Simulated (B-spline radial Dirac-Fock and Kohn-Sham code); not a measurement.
## Dipole and non-dipole photoemission parameters of Md 4d5/2

System: neutral mendelevium in the configuration [Rn] 5f13 7s2; threshold 1028.1 eV (orbital energy of the model). Calculated with a radial B-spline solver, using Dirac-Hartree-Slater photoionisation with a Latter tail; cross sections with all multipoles, angular parameters from the dipole term and its interference with E2.

For linearly polarised light dσ/dΩ = σ/(4π) [1 + β P₂(cos θ) + (δ + γ cos²θ) sin θ cos φ], with θ from the polarisation vector and φ the angle between the beam and the projection of the electron momentum on the plane normal to the polarisation.

| hν (eV) | σ (kb) | β | γ | δ |
| --- | --- | --- | --- | --- |
| 1500 | 268 | 0.507 | 0.227 | 0.135 |
| 1530 | 262 | 0.550 | 0.239 | 0.124 |
| 2000 | 185 | 0.968 | 0.156 | 0.032 |
| 2340 | 143 | 1.116 | 0.045 | 0.014 |
| 2400 | 137 | 1.135 | 0.029 | 0.012 |
| 2950 | 93.9 | 1.257 | -0.058 | 0.010 |
| 3580 | 63.5 | 1.327 | -0.060 | 0.017 |
| 3820 | 55.2 | 1.342 | -0.043 | 0.020 |
| 4970 | 30.2 | 1.373 | 0.112 | 0.038 |
| 5414.7 | 24.6 | 1.374 | 0.186 | 0.045 |
| 7330 | ? | ? | ? | ? |
| 8047.8 | 8.84 | 1.338 | 0.655 | 0.084 |
| 8190 | 8.42 | 1.335 | 0.680 | 0.086 |
| 8290 | 8.15 | 1.333 | 0.697 | 0.087 |
| 12000 | 2.83 | 1.246 | 1.263 | 0.142 |

Task: Give the values at 7330 eV.

Result: σ = 11.4 kb, β = 1.352, γ = 0.528, δ = 0.073.
